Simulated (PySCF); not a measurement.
PySCF input for C4H13NSi, SMILES C[SiH2]CN(C)C, r2SCAN/def2-TZVP. Geometry: PBE0-D3(BJ)/def2-SVP. Other conformers were not sampled.

```python
import numpy as np
from pyscf import gto, scf, dft, lo
from pyscf.data import radii

mol = gto.M(
    atom='''
    C     2.96136807   -0.34928890    0.19259877
    Si    1.36576115    0.57535535   -0.17831291
    C    -0.09854696   -0.57154696    0.20434854
    N    -1.38721699   -0.14704312   -0.29305818
    C    -2.38857237   -1.17399893   -0.16585301
    C    -1.82814097    1.11010318    0.25173416
    H     2.99178814   -0.67153911    1.24524835
    H     3.83854156    0.29003861    0.01031553
    H     3.05611004   -1.24438581   -0.44159884
    H     1.31801753    1.81945300    0.65529866
    H     1.31759228    0.98591597   -1.61669909
    H    -0.10678616   -0.77856253    1.30459177
    H     0.15994387   -1.53545648   -0.27033219
    H    -2.61110338   -1.44331158    0.89322226
    H    -3.33038041   -0.84599752   -0.63316713
    H    -2.05976209   -2.09026915   -0.68034595
    H    -2.78373642    1.40532997   -0.20828079
    H    -1.97817779    1.08520089    1.35670939
    H    -1.09883118    1.90630017    0.03585538
    ''',
    basis='def2-TZVP',
    charge=0,
    spin=0,
    max_memory=1600,
    verbose=4,
)
mf = dft.RKS(mol, xc='r2scan').density_fit(auxbasis='def2-universal-jkfit')
mf.grids.level = 4
mf.conv_tol = 1e-10
mf.max_cycle = 100
mf.kernel()
mf.analyze()

# [left out here: the lines that compute and print the populations, bond orders and multipoles]
```

Log of the run:

```
[...]
pop of  0 C 4px           0.00040
pop of  0 C 4py           0.00041
pop of  0 C 4pz           0.00039
pop of  0 C 3dxy          0.00086
pop of  0 C 3dyz          0.00072
pop of  0 C 3dz^2         0.00087
pop of  0 C 3dxz          0.00029
pop of  0 C 3dx2-y2       0.00033
pop of  0 C 4dxy          0.00025
pop of  0 C 4dyz          0.00021
pop of  0 C 4dz^2         0.00019
pop of  0 C 4dxz          0.00025
pop of  0 C 4dx2-y2       0.00031
pop of  0 C 4f-3          0.00083
pop of  0 C 4f-2          0.00002
pop of  0 C 4f-1          0.00058
pop of  0 C 4f+0          0.00070
pop of  0 C 4f+1          0.00003
pop of  0 C 4f+2          0.00007
pop of  0 C 4f+3          0.00005
pop of  1 Si 1s           1.99998
pop of  1 Si 2s           1.99976
pop of  1 Si 3s           1.04153
pop of  1 Si 4s           0.00244
pop of  1 Si 5s           0.00016
pop of  1 Si 2px          1.99990
pop of  1 Si 2py          1.99989
pop of  1 Si 2pz          1.99989
pop of  1 Si 3px          0.67480
pop of  1 Si 3py          0.75682
pop of  1 Si 3pz          0.82282
pop of  1 Si 4px          0.00618
pop of  1 Si 4py          0.00671
pop of  1 Si 4pz          0.00685
pop of  1 Si 5px          0.00109
pop of  1 Si 5py          0.00064
pop of  1 Si 5pz          0.00040
pop of  1 Si 6px          0.00008
pop of  1 Si 6py          0.00006
pop of  1 Si 6pz          0.00004
pop of  1 Si 3dxy         0.00529
pop of  1 Si 3dyz         0.00628
pop of  1 Si 3dz^2        0.00694
pop of  1 Si 3dxz         0.00246
pop of  1 Si 3dx2-y2      0.00397
pop of  1 Si 4dxy         0.00179
pop of  1 Si 4dyz         0.00186
pop of  1 Si 4dz^2        0.00201
pop of  1 Si 4dxz         0.00074
pop of  1 Si 4dx2-y2      0.00235
pop of  1 Si 4f-3         0.00066
pop of  1 Si 4f-2         0.00006
pop of  1 Si 4f-1         0.00046
pop of  1 Si 4f+0         0.00069
pop of  1 Si 4f+1         0.00008
pop of  1 Si 4f+2         0.00044
pop of  1 Si 4f+3         0.00012
pop of  2 C 1s            1.99991
pop of  2 C 2s            1.06949
pop of  2 C 3s            0.00172
pop of  2 C 4s            0.00275
pop of  2 C 5s            0.00025
pop of  2 C 2px           1.00543
pop of  2 C 2py           1.15361
pop of  2 C 2pz           1.09475
pop of  2 C 3px           0.00201
pop of  2 C 3py           0.00171
pop of  2 C 3pz           0.00253
pop of  2 C 4px           0.00077
pop of  2 C 4py           0.00041
pop of  2 C 4pz           0.00051
pop of  2 C 3dxy          0.00137
pop of  2 C 3dyz          0.00077
pop of  2 C 3dz^2         0.00171
pop of  2 C 3dxz          0.00243
pop of  2 C 3dx2-y2       0.00066
pop of  2 C 4dxy          0.00028
pop of  2 C 4dyz          0.00018
pop of  2 C 4dz^2         0.00021
pop of  2 C 4dxz          0.00031
pop of  2 C 4dx2-y2       0.00045
pop of  2 C 4f-3          0.00047
pop of  2 C 4f-2          0.00005
pop of  2 C 4f-1          0.00019
pop of  2 C 4f+0          0.00107
pop of  2 C 4f+1          0.00007
pop of  2 C 4f+2          0.00008
pop of  2 C 4f+3          0.00023
pop of  3 N 1s            1.99993
pop of  3 N 2s            1.27415
pop of  3 N 3s            0.00509
pop of  3 N 4s            0.00026
pop of  3 N 5s            0.00002
pop of  3 N 2px           1.10125
pop of  3 N 2py           1.11335
pop of  3 N 2pz           1.66805
pop of  3 N 3px           0.00182
pop of  3 N 3py           0.00208
pop of  3 N 3pz           0.01409
pop of  3 N 4px           0.00009
pop of  3 N 4py           0.00009
pop of  3 N 4pz           0.00031
pop of  3 N 3dxy          0.00096
pop of  3 N 3dyz          0.00163
pop of  3 N 3dz^2         0.00161
pop of  3 N 3dxz          0.00152
pop of  3 N 3dx2-y2       0.00042
pop of  3 N 4dxy          0.00018
pop of  3 N 4dyz          0.00010
pop of  3 N 4dz^2         0.00011
pop of  3 N 4dxz          0.00011
pop of  3 N 4dx2-y2       0.00020
pop of  3 N 4f-3          0.00020
pop of  3 N 4f-2          0.00005
pop of  3 N 4f-1          0.00018
pop of  3 N 4f+0          0.00039
pop of  3 N 4f+1          0.00017
pop of  3 N 4f+2          0.00003
pop of  3 N 4f+3          0.00024
pop of  4 C 1s            1.99991
pop of  4 C 2s            1.04043
pop of  4 C 3s            0.00272
pop of  4 C 4s            0.00133
pop of  4 C 5s            0.00010
pop of  4 C 2px           1.02469
pop of  4 C 2py           1.02038
pop of  4 C 2pz           1.12408
pop of  4 C 3px           0.00318
pop of  4 C 3py           0.00326
pop of  4 C 3pz           0.00286
pop of  4 C 4px           0.00038
pop of  4 C 4py           0.00037
pop of  4 C 4pz           0.00034
pop of  4 C 3dxy          0.00158
pop of  4 C 3dyz          0.00182
pop of  4 C 3dz^2         0.00131
pop of  4 C 3dxz          0.00172
pop of  4 C 3dx2-y2       0.00059
pop of  4 C 4dxy          0.00013
pop of  4 C 4dyz          0.00017
pop of  4 C 4dz^2         0.00007
pop of  4 C 4dxz          0.00015
pop of  4 C 4dx2-y2       0.00032
pop of  4 C 4f-3          0.00033
pop of  4 C 4f-2          0.00023
pop of  4 C 4f-1          0.00028
pop of  4 C 4f+0          0.00074
pop of  4 C 4f+1          0.00018
pop of  4 C 4f+2          0.00005
pop of  4 C 4f+3          0.00035
pop of  5 C 1s            1.99991
pop of  5 C 2s            1.03761
pop of  5 C 3s            0.00266
pop of  5 C 4s            0.00127
pop of  5 C 5s            0.00009
pop of  5 C 2px           1.11690
pop of  5 C 2py           0.96239
pop of  5 C 2pz           1.09424
pop of  5 C 3px           0.00190
pop of  5 C 3py           0.00374
pop of  5 C 3pz           0.00352
pop of  5 C 4px           0.00029
pop of  5 C 4py           0.00058
pop of  5 C 4pz           0.00031
pop of  5 C 3dxy          0.00108
pop of  5 C 3dyz          0.00189
pop of  5 C 3dz^2         0.00208
pop of  5 C 3dxz          0.00088
pop of  5 C 3dx2-y2       0.00114
pop of  5 C 4dxy          0.00034
pop of  5 C 4dyz          0.00012
pop of  5 C 4dz^2         0.00015
pop of  5 C 4dxz          0.00011
pop of  5 C 4dx2-y2       0.00017
pop of  5 C 4f-3          0.00033
pop of  5 C 4f-2          0.00005
pop of  5 C 4f-1          0.00007
pop of  5 C 4f+0          0.00109
pop of  5 C 4f+1          0.00014
pop of  5 C 4f+2          0.00003
pop of  5 C 4f+3          0.00044
pop of  6 H 1s            0.86381
pop of  6 H 2s            0.00386
pop of  6 H 3s            0.00212
pop of  6 H 2px           0.00017
pop of  6 H 2py           0.00013
pop of  6 H 2pz           0.00052
pop of  7 H 1s            0.85882
pop of  7 H 2s            0.00389
pop of  7 H 3s            0.00212
pop of  7 H 2px           0.00046
pop of  7 H 2py           0.00026
pop of  7 H 2pz           0.00008
pop of  8 H 1s            0.86474
pop of  8 H 2s            0.00376
pop of  8 H 3s            0.00211
pop of  8 H 2px           0.00016
pop of  8 H 2py           0.00041
pop of  8 H 2pz           0.00023
pop of  9 H 1s            1.10907
pop of  9 H 2s            0.00244
pop of  9 H 3s            0.00063
pop of  9 H 2px           0.00010
pop of  9 H 2py           0.00229
pop of  9 H 2pz           0.00112
pop of  10 H 1s           1.10052
pop of  10 H 2s           0.00333
pop of  10 H 3s           0.00057
pop of  10 H 2px          0.00007
pop of  10 H 2py          0.00025
pop of  10 H 2pz          0.00318
pop of  11 H 1s           0.91803
pop of  11 H 2s           0.00477
pop of  11 H 3s           0.00248
pop of  11 H 2px          0.00026
pop of  11 H 2py          0.00019
pop of  11 H 2pz          0.00072
pop of  12 H 1s           0.87740
pop of  12 H 2s           0.00369
pop of  12 H 3s           0.00221
pop of  12 H 2px          0.00018
pop of  12 H 2py          0.00060
pop of  12 H 2pz          0.00020
pop of  13 H 1s           0.91954
pop of  13 H 2s           0.00462
pop of  13 H 3s           0.00245
pop of  13 H 2px          0.00015
pop of  13 H 2py          0.00016
pop of  13 H 2pz          0.00076
pop of  14 H 1s           0.87930
pop of  14 H 2s           0.00409
pop of  14 H 3s           0.00226
pop of  14 H 2px          0.00055
pop of  14 H 2py          0.00013
pop of  14 H 2pz          0.00020
pop of  15 H 1s           0.87919
pop of  15 H 2s           0.00407
pop of  15 H 3s           0.00225
pop of  15 H 2px          0.00013
pop of  15 H 2py          0.00052
pop of  15 H 2pz          0.00022
pop of  16 H 1s           0.87741
pop of  16 H 2s           0.00408
pop of  16 H 3s           0.00228
pop of  16 H 2px          0.00054
pop of  16 H 2py          0.00016
pop of  16 H 2pz          0.00017
pop of  17 H 1s           0.91963
pop of  17 H 2s           0.00451
pop of  17 H 3s           0.00245
pop of  17 H 2px          0.00010
pop of  17 H 2py          0.00020
pop of  17 H 2pz          0.00078
pop of  18 H 1s           0.87676
pop of  18 H 2s           0.00406
pop of  18 H 3s           0.00219
pop of  18 H 2px          0.00031
pop of  18 H 2py          0.00052
pop of  18 H 2pz          0.00010
 [note: PySCF takes these on meta-Lowdin orbitals]
 ** Mulliken atomic charges  **
charge of    0C =     -0.60038
charge of    1Si =      0.64377
charge of    2C =     -0.34638
charge of    3N =     -0.18869
charge of    4C =     -0.23407
charge of    5C =     -0.23551
charge of    6H =      0.12941
charge of    7H =      0.13438
charge of    8H =      0.12859
charge of    9H =     -0.11565
charge of   10H =     -0.10791
charge of   11H =      0.07356
charge of   12H =      0.11573
charge of   13H =      0.07232
charge of   14H =      0.11348
charge of   15H =      0.11362
charge of   16H =      0.11535
charge of   17H =      0.07233
charge of   18H =      0.11606
Dipole moment(X, Y, Z, Debye):  0.04426, -0.74217,  0.52594
Mulliken charges [-0.4831  0.2847 -0.2295 -0.1602 -0.2278 -0.2396  0.1252  0.1304  0.1245
 -0.0494 -0.0398  0.0699  0.106   0.0716  0.1069  0.1062  0.1081  0.0757
  0.12  ] spin [0. 0. 0. 0. 0. 0. 0. 0. 0. 0. 0. 0. 0. 0. 0. 0. 0. 0. 0.]
lowdin charges [-0.4647  0.2791 -0.4231  0.0302 -0.3307 -0.3281  0.1285  0.1297  0.1275
 -0.0368 -0.0335  0.12    0.1412  0.0967  0.1154  0.1148  0.1166  0.0988
  0.1185] spin [0. 0. 0. 0. 0. 0. 0. 0. 0. 0. 0. 0. 0. 0. 0. 0. 0. 0. 0.]
meta_lowdin charges [-0.6004  0.6438 -0.3464 -0.1887 -0.2341 -0.2355  0.1294  0.1344  0.1286
 -0.1156 -0.1079  0.0736  0.1157  0.0723  0.1135  0.1136  0.1154  0.0723
  0.1161] spin [0. 0. 0. 0. 0. 0. 0. 0. 0. 0. 0. 0. 0. 0. 0. 0. 0. 0. 0.]
IAO charges [-0.734   0.7961 -0.435  -0.2321 -0.3029 -0.3022  0.1578  0.1631  0.1568
 -0.1427 -0.1345  0.0987  0.1434  0.0975  0.1425  0.1425  0.1444  0.0974
  0.1431] spin [0. 0. 0. 0. 0. 0. 0. 0. 0. 0. 0. 0. 0. 0. 0. 0. 0. 0. 0.]
bond order C1-Si2: Mayer 0.983, Wiberg (Lowdin) 1.230
bond order Si2-C3: Mayer 0.966, Wiberg (Lowdin) 1.113
bond order Si2-N4: Mayer 0.014, Wiberg (Lowdin) 0.121
bond order C3-N4: Mayer 0.950, Wiberg (Lowdin) 1.311
bond order C3-C5: Mayer 0.007, Wiberg (Lowdin) 0.194
bond order N4-C5: Mayer 0.973, Wiberg (Lowdin) 1.341
bond order C3-C6: Mayer 0.009, Wiberg (Lowdin) 0.184
bond order N4-C6: Mayer 0.976, Wiberg (Lowdin) 1.344
bond order C5-C6: Mayer 0.004, Wiberg (Lowdin) 0.194
bond order C1-H7: Mayer 0.948, Wiberg (Lowdin) 0.904
bond order C1-H8: Mayer 0.955, Wiberg (Lowdin) 0.904
bond order C1-H9: Mayer 0.950, Wiberg (Lowdin) 0.905
bond order Si2-H10: Mayer 0.952, Wiberg (Lowdin) 0.912
bond order Si2-H11: Mayer 0.957, Wiberg (Lowdin) 0.917
bond order C3-H12: Mayer 0.917, Wiberg (Lowdin) 0.849
bond order C3-H13: Mayer 0.945, Wiberg (Lowdin) 0.842
bond order C5-H14: Mayer 0.957, Wiberg (Lowdin) 0.913
bond order C5-H15: Mayer 0.973, Wiberg (Lowdin) 0.913
bond order C5-H16: Mayer 0.975, Wiberg (Lowdin) 0.914
bond order C6-H17: Mayer 0.973, Wiberg (Lowdin) 0.911
bond order C6-H18: Mayer 0.957, Wiberg (Lowdin) 0.912
bond order C6-H19: Mayer 0.966, Wiberg (Lowdin) 0.899
dipole / D [ 0.0443 -0.7422  0.5259] traceless quadrupole (Buckingham) / D A [[ 3.6234 -1.4272  0.1755]
 [-1.4272  0.0793  0.8832]
 [ 0.1755  0.8832 -3.7027]]
ESP charges [-0.8839  0.5994 -0.38   -0.0682 -0.5351 -0.4392  0.2206  0.2301  0.2241
 -0.1262 -0.1276  0.1345  0.1758  0.1478  0.1941  0.1784  0.1775  0.1428
  0.1353]
```

The run converged.
